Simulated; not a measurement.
Isolated molecules relaxed with PBE0-D4/def2-TZVP; ΔE leaves out vibrations. CCSD(T)/CBS is the MP2 limit (def2-TZVPP, def2-QZVPP) plus CCSD(T) − MP2 in def2-TZVPP, frozen cores. This one scheme is used for every species. DFT in def2-TZVPP. Each species was taken in one conformer, which may not be the lowest.

Consider the ligand exchange at the Al–C bond: `[BH2][AlH][CH2][SiH3]` + `BO` → `B[O][AlH][BH2]` + `C[SiH3]`.

`[BH2][AlH][CH2][SiH3]`:

```xyz
12

B     1.258   -0.045    2.350
Al    1.306    0.157    0.242
C    -0.031   -0.703   -0.904
Si   -1.552    0.344   -1.170
H     0.641    0.701    3.061
H     1.846   -0.909    2.941
H     2.427    1.045   -0.467
H    -0.354   -1.655   -0.469
H     0.415   -0.910   -1.883
H    -1.180    1.674   -1.728
H    -2.244    0.584    0.128
H    -2.531   -0.283   -2.100
```

`BO`:

Z-matrix (Å, degrees):
```
B
O 1 1.348
H 1 1.196 2 116.8
H 1 1.202 2 120.7 3 -180.0
H 2 0.961 1 113.5 3 180.0
```

`B[O][AlH][BH2]`:

Cartesian coordinates in Å:
```
B -0.578 0.807 -2.008
O -0.581 0.206 -0.820
Al -0.568 -0.556 0.692
B 1.235 -0.466 1.805
H -0.899 1.966 -2.090
H -0.251 0.188 -2.989
H -1.922 -1.262 1.118
H 1.474 0.418 2.578
H 2.091 -1.301 1.715
```

`C[SiH3]`:

Cartesian coordinates in Å:
```
C -0.182 0.791 -0.562
Si 0.163 -0.708 0.503
H 0.180 0.635 -1.580
H 0.314 1.676 -0.157
H -1.254 0.995 -0.609
H -0.512 -1.913 -0.052
H -0.333 -0.494 1.889
H 1.624 -0.982 0.568
```

Problem. Is it downhill or uphill in electronic energy at CCSD(T)/CBS, and by how much? (Best estimate.)

Solution. Computed: Downhill: ΔE = -128.5 kJ/mol.

Problem. What do these levels give: LDA (SPW92), B97M-V, PBE0, BHLYP, RPA@PBE/def2-TZVPP, HF/CBS(def2)? (Best estimate.)

Solution. The calculation gave: LDA (SPW92) -117.0, B97M-V -132.7, PBE0 -122.9, BHLYP -144.3, RPA@PBE/def2-TZVPP -126.9, HF/CBS(def2) -153.2 kJ/mol.

Largest T1 diagnostic among the species: 0.014.

The D4 term adds +4.4 kJ/mol with B3LYP and +2.5 kJ/mol with PBE0; it sums over pairs of atoms, weighted by their polarisabilities, and B3LYP, whose exchange is more repulsive, gets the larger term. From BLYP to BHLYP (50 % exact exchange), in def2-TZVPP and without D4, ΔE moves by −6.5 kJ/mol.

B3LYP here is the variant with VWN-RPA as its local correlation; programs differ in this.

Wall-clock times of runs on species here (5 to 12 atoms): PBE0-D4/def2-TZVPP single point (4 runs), 0.65 to 4.3 s each on 2 to 4 threads; B97M-V/def2-TZVPP single point (4 runs), 2.5 to 15 s each on 2 to 4 threads; PBE0-D4/def2-TZVP relaxation (4 runs), 2.9 to 26 s each on 2 to 4 threads; MP2/def2-QZVPP single point (2 runs), 13 to 33 s each on 2 threads; CCSD(T)/def2-QZVPP single point, 37 s on 2 threads; PBE0-D4/def2-TZVP vibrational analysis (4 runs), 13 s to 3.5 min each on 2 to 4 threads. The processor was Arm Neoverse V2 (where recorded). Some hosts were shared, so the times are rough. The program was a development build.
